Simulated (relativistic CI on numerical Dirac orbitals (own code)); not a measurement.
## Inner-shell lines of Ga12+

Computed by Dirac-Coulomb-Breit CI, KLI orbitals optimised for each configuration, model QED (radiative potential, 1s self-energy scaled to tabulated hydrogen-like ionisation energies), valence Slater integrals scaled by 0.9 (own radial code, finite nucleus).

Configurations in the expansion (outside the closed core 1s2 2p6 3s2 3p6): 2s2 3d, 2s 3d 4p. Levels of other configurations are missing.

The table holds the strongest lines. The upper levels have an inner-shell vacancy. Auger decay, open to those above the ionisation limit, is not computed, and radiative decays to configurations outside the model are missing too. Absolute energies can be off by a few tenths of a per cent, so close lines can change order. LS names give the leading component, which can be well under half, for lower levels too. Brackets number the levels in order of energy.

```
 E (eV)                  Upper              Lower   A (s⁻¹)  gA (s⁻¹)
1496.60   2s 3d 4p 4F°_3/2 [3]  2s2 3d 2D_5/2 [2]  3.92e+10  1.57e+11
1496.95   2s 3d 4p 4F°_5/2 [5]  2s2 3d 2D_5/2 [2]  4.19e+11  2.52e+12
1497.01   2s 3d 4p 4D°_3/2 [6]  2s2 3d 2D_5/2 [2]  1.43e+10  5.73e+10
1497.37   2s 3d 4p 4F°_3/2 [3]  2s2 3d 2D_3/2 [1]  6.70e+11  2.68e+12
1497.45   2s 3d 4p 4D°_5/2 [7]  2s2 3d 2D_5/2 [2]  4.61e+11  2.76e+12
1497.55   2s 3d 4p 4D°_1/2 [4]  2s2 3d 2D_3/2 [1]  1.30e+11  2.60e+11
1497.70   2s 3d 4p 4D°_7/2 [8]  2s2 3d 2D_5/2 [2]  2.13e+11  1.71e+12
1497.72   2s 3d 4p 4F°_5/2 [5]  2s2 3d 2D_3/2 [1]  3.28e+11  1.97e+12
1497.78   2s 3d 4p 4D°_3/2 [6]  2s2 3d 2D_3/2 [1]  2.77e+11  1.11e+12
1497.92   2s 3d 4p 2D°_3/2 [9]  2s2 3d 2D_5/2 [2]  4.64e+10  1.86e+11
1498.03  2s 3d 4p 4F°_5/2 [10]  2s2 3d 2D_5/2 [2]  5.76e+11  3.46e+12
1498.22   2s 3d 4p 4D°_5/2 [7]  2s2 3d 2D_3/2 [1]  3.13e+10  1.88e+11
1498.70   2s 3d 4p 2D°_3/2 [9]  2s2 3d 2D_3/2 [1]  1.23e+12  4.91e+12
1498.80  2s 3d 4p 4F°_5/2 [10]  2s2 3d 2D_3/2 [1]  5.26e+10  3.16e+11
1499.18  2s 3d 4p 4P°_3/2 [14]  2s2 3d 2D_5/2 [2]  9.87e+10  3.95e+11
1499.51  2s 3d 4p 4P°_5/2 [15]  2s2 3d 2D_5/2 [2]  5.71e+10  3.43e+11
1499.72  2s 3d 4p 2F°_5/2 [16]  2s2 3d 2D_5/2 [2]  5.13e+11  3.08e+12
1499.92  2s 3d 4p 4P°_1/2 [13]  2s2 3d 2D_3/2 [1]  9.51e+10  1.90e+11
1499.95  2s 3d 4p 4P°_3/2 [14]  2s2 3d 2D_3/2 [1]  3.96e+10  1.59e+11
1500.10  2s 3d 4p 2F°_7/2 [17]  2s2 3d 2D_5/2 [2]  2.37e+12  1.89e+13
1500.28  2s 3d 4p 4P°_5/2 [15]  2s2 3d 2D_3/2 [1]  5.30e+11  3.18e+12
1500.49  2s 3d 4p 2F°_5/2 [16]  2s2 3d 2D_3/2 [1]  1.95e+12  1.17e+13
1501.08  2s 3d 4p 2P°_1/2 [18]  2s2 3d 2D_3/2 [1]  2.55e+12  5.10e+12
1501.14  2s 3d 4p 2P°_3/2 [19]  2s2 3d 2D_5/2 [2]  2.07e+12  8.28e+12
1501.91  2s 3d 4p 2D°_3/2 [20]  2s2 3d 2D_5/2 [2]  5.26e+11  2.10e+12
1501.91  2s 3d 4p 2P°_3/2 [19]  2s2 3d 2D_3/2 [1]  2.11e+11  8.43e+11
1502.15  2s 3d 4p 2D°_5/2 [21]  2s2 3d 2D_5/2 [2]  9.38e+11  5.63e+12
1502.68  2s 3d 4p 2D°_3/2 [20]  2s2 3d 2D_3/2 [1]  5.63e+11  2.25e+12
1502.92  2s 3d 4p 2D°_5/2 [21]  2s2 3d 2D_3/2 [1]  1.14e+10  6.81e+10
1503.39  2s 3d 4p 2F°_5/2 [22]  2s2 3d 2D_5/2 [2]  2.28e+11  1.37e+12
1503.88  2s 3d 4p 2F°_7/2 [23]  2s2 3d 2D_5/2 [2]  6.19e+11  4.95e+12
1504.16  2s 3d 4p 2F°_5/2 [22]  2s2 3d 2D_3/2 [1]  2.97e+11  1.78e+12
1504.39  2s 3d 4p 2P°_3/2 [24]  2s2 3d 2D_5/2 [2]  4.08e+11  1.63e+12
1505.16  2s 3d 4p 2P°_3/2 [24]  2s2 3d 2D_3/2 [1]  2.03e+11  8.13e+11
1505.71  2s 3d 4p 2P°_1/2 [25]  2s2 3d 2D_3/2 [1]  4.25e+11  8.51e+11
```

Run time: the run behind this needed 0.25 s on one thread (processor not recorded).
